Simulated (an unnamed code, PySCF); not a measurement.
Reaction (SMILES): CC1=C[CH-]1 → CC1=[C-]C1
Structures are relaxed separately at B3LYP-D3(BJ)/def2-TZVP in the unnamed code. Unstable Hartree-Fock reference: CC1=C[CH-]1.

Property: isomerisation energy (0 K, with B3LYP-D3(BJ) harmonic zero-point energies), in kcal/mol. Valence correlation only, unless marked. No spin-orbit coupling. Non-relativistic. Anions need diffuse functions: aug- sets have them; def2-D sets add few; the other sets have none. CBS(X,Y): correlation extrapolated as X^-3; Hartree-Fock from the larger set. The bracket is a focal-point correction in the basis named.

RI-MP2/CBS(aug-cc-pVTZ,aug-cc-pVQZ)+[CCSD(T)-MP2]/aug-cc-pVTZ (unnamed code) gives -31.8 kcal/mol.

### Question
Another calculation gave -32.6 kcal/mol. Which level was it?
A. SVWN5/def2-TZVPD (unnamed code)
B. TPSSh/def2-TZVPD (PySCF)
C. LC-wPBE/def2-TZVPD (unnamed code)
D. HF/def2-TZVPD (PySCF)

### Answer
B, TPSSh/def2-TZVPD (PySCF). The others give -35.4 (LC-wPBE), -29.9 (SVWN5), -38.3 (HF) kcal/mol.
